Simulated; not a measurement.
The numbers below are computed, except where a source is named.
Mt+, configuration [Rn] 5f14 6d4.5 7s2 7p1.5 (fractional occupations, a model configuration).

Level of theory: scalar-relativistic Kohn-Sham, SCAN, spin-unpolarised, spherical densities, finite nucleus; meta-GGA in the generalised Kohn-Sham scheme; Fermi nuclear charge, rms radius 6.02 fm (estimated from 0.836 A^(1/3) + 0.57 fm) (a radial shooting solver on a logarithmic mesh with Libxc functionals).

Energy parts (eV):
part                       energy
total                 -1186278.62
kinetic                1534508.34
electron-nucleus      -3127929.49
Hartree                 424776.68
exchange-correlation    -17634.14

Orbitals (lengths in bohr, moments of r in powers of bohr; r(90%) holds 90 % of the orbital's charge):
| orbital | occ. | eigenvalue (eV) | <r^4> | <1/r> | r(90%) | <r^2> |
|---|---|---|---|---|---|---|
| 1s | 2 | -178659.4 | 7.407e-08 | 174.5 | 0.0196 | 0.0001548 |
| 2s | 2 | -35940.03 | 9.178e-06 | 41.25 | 0.0685 | 0.002257 |
| 2p | 6 | -27524.72 | 0.00001057 | 30.23 | 0.0708 | 0.002285 |
| 3s | 2 | -9584.429 | 0.0003251 | 14.81 | 0.166 | 0.01462 |
| 3p | 6 | -7324.405 | 0.0004639 | 11.82 | 0.182 | 0.01720 |
| 3d | 10 | -5866.177 | 0.0003725 | 10.67 | 0.173 | 0.01465 |
| 4s | 2 | -2711.262 | 0.006107 | 6.472 | 0.344 | 0.06550 |
| 4p | 6 | -1977.945 | 0.009608 | 5.353 | 0.386 | 0.08154 |
| 4d | 10 | -1420.099 | 0.01174 | 4.795 | 0.407 | 0.08807 |
| 4f | 14 | -891.5349 | 0.01095 | 4.438 | 0.402 | 0.08047 |
| 5s | 2 | -691.9797 | 0.09136 | 3.039 | 0.674 | 0.2569 |
| 5p | 6 | -451.3670 | 0.1620 | 2.520 | 0.778 | 0.3396 |
| 5d | 10 | -250.7659 | 0.2850 | 2.149 | 0.899 | 0.4403 |
| 5f | 14 | -66.9059 | 0.8464 | 1.685 | 1.17 | 0.6987 |
| 6s | 2 | -127.6300 | 1.775 | 1.351 | 1.41 | 1.121 |
| 6p | 6 | -66.7726 | 4.577 | 1.036 | 1.80 | 1.769 |
| 6d | 4.5 | -20.3082 | 22.25 | 0.7143 | 2.67 | 3.667 |
| 7s | 2 | -20.3129 | 62.45 | 0.5322 | 3.47 | 6.499 |
| 7p | 1.5 | -9.1781 | 253.5 | 0.3721 | 4.93 | 12.90 |

The highest occupied level is 7p at -9.178 eV. Summed over all electrons, <r^2> = 81.37 bohr^2, which gives a Langevin (diamagnetic) susceptibility term of -64.4 x 10^-6 cm^3/mol. The density falls to 0.001 e/bohr^3 at r = 4.68 bohr.

The calculation behind this needed 0.19 s (wall time) on one thread (processor not recorded).
